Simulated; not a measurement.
Task: Coulomb parameter of the 5d shell of the tungsten ion W+ in the model configuration [Xe] 4f14 5d4 6s1, as a second difference U = [E(n + 0.5) + E(n - 0.5) - 2 E(n)] / (0.5)^2 with all orbitals relaxed. "Bare": the charge of the atom changes with n. "Screened": the 6s shell takes up the change at fixed total charge, which measures U(5d,5d) + U(6s,6s) - 2 U(5d,6s). Method: scalar-relativistic Kohn-Sham, PBE, spin-unpolarised, spherical densities, finite nucleus; Fermi nuclear charge, rms radius 5.3658 fm; computed with a radial shooting solver on a logarithmic mesh with Libxc functionals. Estimate both.

Result: U(bare) = 9.401 eV, U(screened by 6s) = 0.756 eV, against the Slater integral F0(5d,5d) = 12.604 eV with frozen orbitals.

Cost: 5 timed runs behind this needed 0.15 s of wall time each, on one thread (processor not recorded).
